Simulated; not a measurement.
Reactions of `NCC[CH2][AlH2]`.

Isolated molecules relaxed with PBE0-D4/def2-TZVP; ΔE leaves out vibrations. CBS: MP2 limit from def2 TZ/QZ plus the TZ coupled-cluster correction, frozen cores. This one scheme is used for every species. Each species was taken in one conformer, which may not be the lowest. Close contacts that the SMILES don't draw, and that count in the energies: Al···N 2.27 Å in `BNC[CH2][AlH2]`.

(1) Order these by ΔE at CCSD(T)/CBS, lowest first. (Best estimate.)
A. `NCC[CH2][AlH2]` + `BS` → `B[S][AlH2]` + `CCCN`
B. `NCC[CH2][AlH2]` + `CCCS` → `CCC[S][AlH2]` + `CCCN`
C. `NCC[CH2][AlH2]` + `[AlH3]` → `[AlH2][CH2][AlH2]` + `CCN`
D. `NCC[CH2][AlH2]` + `BN` → `BNC[CH2][AlH2]` + CH₃NH₂
E. `NCC[CH2][AlH2]` + `C[Si](O)(F)Cl` → `C[Si](F)(Cl)[O][AlH2]` + `CCCN`
F. `NCC[CH2][AlH2]` + BH₃ → `BCCN` + `[CH3][AlH2]`

Largest T1 diagnostic: 0.015, for `BS`.

Results:

(1) E (-180.7 kJ/mol), B (-131.4 kJ/mol), A (-118.8 kJ/mol), C (-85.6 kJ/mol), F (-58.7 kJ/mol), D (+8.7 kJ/mol).

Wall-clock times of runs on species here: PBE0-D4/def2-TZVP vibrational analysis (11 runs), 3.5 s to 2.6 min each. They ran on 2 to 4 threads of various AMD EPYC and Arm Neoverse processors (where recorded). Some shared hosts; development build.
